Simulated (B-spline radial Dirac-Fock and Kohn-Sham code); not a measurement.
## Photoelectron lines of Zn⁴⁺ at 449 eV

System: zinc as Zn⁴⁺, 1s2 2s2 2p6 3s2 3p6 3d8.

Method: independent-particle photoionisation in a Dirac-Hartree-Slater potential with a Latter tail, all multipoles, thresholds from Dirac-Fock ΔSCF. Computed with an atomic code on a B-spline grid. The asymmetry parameter β is from the dipole term alone. Kinetic energies are from the vacuum level. Open shells are spread statistically over j, without multiplet splitting.

The last column is dσ/dΩ = σ/(4π) · [1 + β P₂(cos θ)] at θ = 90° from the polarisation vector of linearly polarised light.

| subshell | electrons | binding (eV) | kinetic (eV) | σ (kb) | β | dσ/dΩ (kb/sr) |
| --- | --- | --- | --- | --- | --- | --- |
| M1 (3s) | 2 | 219.5 | 229.5 | 112 | 2.00 | ≈ 0 |
| M2 (3p1/2) | 2 | 168.8 | 280.2 | 145 | 1.55 | 2.59 |
| M3 (3p3/2) | 4 | 165.6 | 283.4 | ? | ? | ? |
| M4 (3d3/2) | 3.2 | 83.58 | 365.4 | 185 | 1.22 | 5.72 |
| M5 (3d5/2) | 4.8 | 83.13 | 365.9 | 272 | 1.22 | 8.47 |

Q: What are σ and β for M3 (3p3/2)?

A: σ = 292 kb, the largest of all subshells and 29 % of the total, and β = 1.56, which gives dσ/dΩ = 5.17 kb/sr.

Run: 3.8 s of CPU time on 1 thread of Neoverse-N1 (shared host), peak memory 0.37 GiB.
